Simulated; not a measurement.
Neutral flerovium, 114 electrons, occupied as [Rn] 5f14 6d10 7s2 7p2 (a chosen configuration; the ground configuration is not known).

Method: Dirac Kohn-Sham, XLYP, spin-unpolarised, spherical densities, finite nucleus; open shells are shared between the two j in proportion to 2j + 1; Fermi nuclear charge, rms radius 6.1 fm (estimated from 0.836 A^(1/3) + 0.57 fm); computed with a radial shooting solver on a logarithmic mesh with Libxc functionals.

Energy parts (eV):
part                       energy
total                 -1353768.42
kinetic                1973612.93
electron-nucleus      -3786712.50
Hartree                 479293.22
exchange-correlation    -19962.07

Orbitals (lengths in bohr, moments of r in powers of bohr; <r^-3> diverges for s and p1/2; r(max) is where P^2 peaks):
\begin{tabular}{lrrrrrr}
orbital & occ. & eigenvalue (eV) & r(max) & <r^2> & <r^-3> & small-component weight \\ \hline
1s1/2 & 2 & -200944.2 & 0.005020 & 0.0001322 & - & 2.15e-01 \\
2s1/2 & 2 & -41189.73 & 0.03342 & 0.001869 & - & 5.35e-02 \\
2p1/2 & 2 & -40239.71 & 0.02144 & 0.001187 & - & 5.44e-02 \\
2p3/2 & 4 & -28222.84 & 0.03384 & 0.002334 & 79470 & 4.04e-02 \\
3s1/2 & 2 & -11081.58 & 0.09661 & 0.01242 & - & 1.88e-02 \\
3p1/2 & 2 & -10593.73 & 0.08751 & 0.01077 & - & 1.90e-02 \\
3p3/2 & 4 & -7679.760 & 0.1115 & 0.01674 & 21800 & 1.48e-02 \\
3d3/2 & 4 & -6893.155 & 0.08411 & 0.01222 & 3955 & 1.47e-02 \\
3d5/2 & 6 & -6407.194 & 0.08989 & 0.01372 & 2586 & 1.39e-02 \\
4s1/2 & 2 & -3193.044 & 0.2142 & 0.05585 & - & 7.37e-03 \\
4p1/2 & 2 & -2948.987 & 0.2081 & 0.05390 & - & 7.32e-03 \\
4p3/2 & 4 & -2114.095 & 0.2518 & 0.07780 & 6446 & 5.71e-03 \\
4d3/2 & 4 & -1730.021 & 0.2377 & 0.07358 & 1148 & 5.48e-03 \\
4d5/2 & 6 & -1597.961 & 0.2488 & 0.08030 & 722.6 & 5.15e-03 \\
4f5/2 & 6 & -1094.606 & 0.2028 & 0.06831 & 197.8 & 4.80e-03 \\
4f7/2 & 8 & -1055.527 & 0.2074 & 0.07124 & 178.4 & 4.66e-03 \\
5s1/2 & 2 & -843.1049 & 0.4258 & 0.2147 & - & 2.82e-03 \\
5p1/2 & 2 & -732.1824 & 0.4286 & 0.2214 & - & 2.72e-03 \\
5p3/2 & 4 & -490.0631 & 0.5100 & 0.3156 & 1863 & 2.06e-03 \\
5d3/2 & 4 & -327.3841 & 0.5254 & 0.3532 & 301.7 & 1.82e-03 \\
5d5/2 & 6 & -293.5563 & 0.5479 & 0.3857 & 185.7 & 1.69e-03 \\
6s1/2 & 2 & -160.3597 & 0.8380 & 0.8746 & - & 8.64e-04 \\
6p1/2 & 2 & -119.2392 & 0.8755 & 0.9878 & - & 7.69e-04 \\
5f5/2 & 6 & -100.6500 & 0.5840 & 0.5153 & 38.58 & 1.26e-03 \\
5f7/2 & 8 & -93.2778 & 0.5961 & 0.5401 & 34.18 & 1.21e-03 \\
6p3/2 & 4 & -66.6665 & 1.067 & 1.524 & 377.4 & 5.09e-04 \\
6d3/2 & 4 & -19.3211 & 1.257 & 2.542 & 40.29 & 3.11e-04 \\
7s1/2 & 2 & -15.1007 & 1.895 & 5.376 & - & 1.43e-04 \\
6d5/2 & 6 & -15.0052 & 1.333 & 2.967 & 22.91 & 2.68e-04 \\
7p1/2 & 0.666667 & -6.5488 & 2.215 & 8.515 & - & 8.83e-05 \\
7p3/2 & 1.33333 & -2.5240 & 3.122 & 19.08 & 21.78 & 3.61e-05 \\
\end{tabular}

The highest occupied level is 7p3/2 at -2.524 eV. The electron density at the nucleus is 4.198e+07 e/bohr^3. Summed over all electrons, <r^2> = 95.48 bohr^2, which gives a Langevin (diamagnetic) susceptibility term of -75.6 x 10^-6 cm^3/mol.

The calculation behind this needed 0.29 s of wall time on one thread (processor not recorded).
